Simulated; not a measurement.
Final energies of Al(Me)2 ([CH3][Al][CH3]) in kcal/mol relative to the state "doublet", each level at its own relaxed geometry (unnamed code in def2-TZVP; the program runs unrestricted). A few starts can't show that the lowest structure is among them.

The multiplicity alone is fixed; the levels may sit in different spatial states of the open shells.

The structure taken as zero, at PBE0/def2-TZVP:

```xyz
9

Al     0.6388    -0.4390     0.7170
C      1.3085     0.0746    -1.0644
H      2.3652    -0.1462    -1.2235
H      1.1583     1.1500    -1.2176
H      0.7308    -0.4432    -1.8393
C     -1.2628    -0.1067     1.1156
H     -1.8897    -0.6371     0.3889
H     -1.4805     0.9625     1.0065
H     -1.5685    -0.4149     2.1168
```
Charge 0, spin multiplicity 2.

```tsv
state	ends at PBE0 as	PBE	r2SCAN	B3LYP (VWN5)	PBE0
quartet	bonds of the start, bent, 86° (C2v)	81.4	80.0	85.3	83.0
doublet	bonds of the start, bent, 118° (C2v)	0.0	0.0	0.0	0.0
```
